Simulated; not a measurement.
```yaml
crystal:
  periodic: [false, false, false]
  atoms:
    - {symbol: C, position_ang: [0.156566, 0.845015, 1.779712]}
    - {symbol: C, position_ang: [2.030699, 0.858709, -0.647678]}
    - {symbol: C, position_ang: [-0.676726, 2.394812, -0.765971]}
    - {symbol: C, position_ang: [-0.253895, -1.912238, -0.632223]}
    - {symbol: C, position_ang: [-1.055497, -2.602873, 0.478258]}
    - {symbol: N, position_ang: [-0.592868, -0.516268, -0.853211]}
    - {symbol: Si, position_ang: [0.214345, 0.859691, -0.118621]}
    - {symbol: H, position_ang: [0.654198, -0.059770, 2.187459]}
    - {symbol: H, position_ang: [-0.889953, 0.847038, 2.148706]}
    - {symbol: H, position_ang: [0.672658, 1.729450, 2.209643]}
    - {symbol: H, position_ang: [2.571458, 1.723103, -0.209190]}
    - {symbol: H, position_ang: [2.122243, 0.913719, -1.751400]}
    - {symbol: H, position_ang: [2.553559, -0.060549, -0.310587]}
    - {symbol: H, position_ang: [-0.645899, 2.440189, -1.873700]}
    - {symbol: H, position_ang: [-0.202367, 3.317682, -0.373397]}
    - {symbol: H, position_ang: [-1.740849, 2.409933, -0.450417]}
    - {symbol: H, position_ang: [-1.564554, -0.379250, -1.144237]}
    - {symbol: H, position_ang: [-0.373397, -2.492649, -1.578157]}
    - {symbol: H, position_ang: [0.831034, -1.972464, -0.393254]}
    - {symbol: H, position_ang: [-0.902007, -2.099698, 1.454836]}
    - {symbol: H, position_ang: [-0.765324, -3.669226, 0.587422]}
    - {symbol: H, position_ang: [-2.143414, -2.574358, 0.256016]}
basis:
  gaussian: {orbitals: aug-cc-pVDZ}
hamiltonian: {xc: {name: RPBE}, dispersion: d3bjatm}
output: {forces: true}
```

```sh
$ dft run in.yaml --threads 4 --pin off --events-out ev --progress --plain --max-ram 4787MiB
```

Output, abridged:

```
Functional definition: RPBE
2705 factors; their error is unknown
mean field evaluation 1: about -14764.0691 eV, gradient 1.2e2 eV
mean field evaluation 2: about -14656.9726 eV, gradient 2.1e2 eV
mean field evaluation 4: about -14798.8953 eV, gradient 1.5e1 eV
mean field evaluation 8: about -14799.4636 eV, gradient 4.7e-1 eV
mean field evaluation 16: about -14799.3757 eV, gradient 2.9e-3 eV
mean field -14799.37572501 eV, -543.8670265169 hartree, gradient 3.5e-5 eV, S^2 0.000000; 0 other end points of the search recorded, 0 dependent functions left out
reference -14799.37587011 eV, -543.8670318492 hartree; 33, 33 occupied and 267, 267 virtual orbitals, 2705 factors
Total energy: -14801.78517266 eV, -543.9555720850 hartree
Atom 0 at     0.156566     0.845015     1.779712 Å, force     0.002354    -0.015887     0.185413 eV/Å
Atom 1 at     2.030699     0.858709    -0.647678 Å, force     0.177704    -0.032960    -0.045747 eV/Å
Atom 2 at    -0.676726     2.394812    -0.765971 Å, force    -0.097130     0.135370    -0.067335 eV/Å
Atom 3 at    -0.253895    -1.912238    -0.632223 Å, force     0.319601    -0.304397    -0.103246 eV/Å
Atom 4 at    -1.055497    -2.602873     0.478258 Å, force    -0.184263    -0.063311     0.242090 eV/Å
Atom 5 at    -0.592868    -0.516268    -0.853211 Å, force    -0.364076     0.030312    -0.325651 eV/Å
Atom 6 at     0.214345     0.859691    -0.118621 Å, force     0.110136     0.145593     0.160420 eV/Å
Atom 7 at     0.654198    -0.059770     2.187459 Å, force    -0.047036     0.087598    -0.063318 eV/Å
Atom 8 at    -0.889953     0.847038     2.148706 Å, force     0.105849     0.000997    -0.060607 eV/Å
Atom 9 at     0.672658     1.729450     2.209643 Å, force    -0.050356    -0.085328    -0.077575 eV/Å
Atom 10 at     2.571458     1.723103    -0.209190 Å, force    -0.080864    -0.080091    -0.036593 eV/Å
Atom 11 at     2.122243     0.913719    -1.751400 Å, force    -0.030013     0.000704     0.116875 eV/Å
Atom 12 at     2.553559    -0.060549    -0.310587 Å, force    -0.075897     0.091262    -0.027247 eV/Å
Atom 13 at    -0.645899     2.440189    -1.873700 Å, force     0.013290    -0.020645     0.118606 eV/Å
Atom 14 at    -0.202367     3.317682    -0.373397 Å, force    -0.031193    -0.107388    -0.029300 eV/Å
Atom 15 at    -1.740849     2.409933    -0.450417 Å, force     0.115048    -0.023481    -0.020865 eV/Å
Atom 16 at    -1.564554    -0.379250    -1.144237 Å, force     0.157857    -0.024493     0.093293 eV/Å
Atom 17 at    -0.373397    -2.492649    -1.578157 Å, force    -0.027281     0.099530     0.106208 eV/Å
Atom 18 at     0.831034    -1.972464    -0.393254 Å, force    -0.145443     0.073614     0.009404 eV/Å
Atom 19 at    -0.902007    -2.099698     1.454836 Å, force     0.008266    -0.021218    -0.115713 eV/Å
Atom 20 at    -0.765324    -3.669226     0.587422 Å, force     0.012260     0.096092    -0.046437 eV/Å
Atom 21 at    -2.143414    -2.574358     0.256016 Å, force     0.111186     0.018127    -0.012674 eV/Å
Dipole moment:    -0.077064    -0.026091     0.015182 e Å
```

Run time 4.1 s (4 threads of Intel Xeon 6975P-C on a shared host), peak host memory 0.64 GiB.
